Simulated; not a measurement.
The numbers below are computed, except where a source is named.
Q: The neptunium ion Np12+ is in [Hg] 6p1. Level of theory: scalar-relativistic Kohn-Sham, LDA (Slater exchange, Perdew-Wang correlation), spin-polarised, spherical densities, finite nucleus; Fermi nuclear charge, rms radius of each element as measured or else 0.836 A^(1/3) + 0.57 fm (a radial shooting solver on a logarithmic mesh with Libxc functionals). Open shells are filled with parallel spins first. One electron is removed from 6p, 5d, 5p, 6s in turn, with full relaxation. Which removal costs least, and what does each cost?

A: 6p 185.86 eV; 6s 221.30 eV; 5d 299.02 eV; 5p 416.01 eV. The 6p electron leaves first.

Cost: 5 timed runs behind this took 0.26 to 0.29 s of wall time each (median 0.28 s), on one thread (processor not recorded).
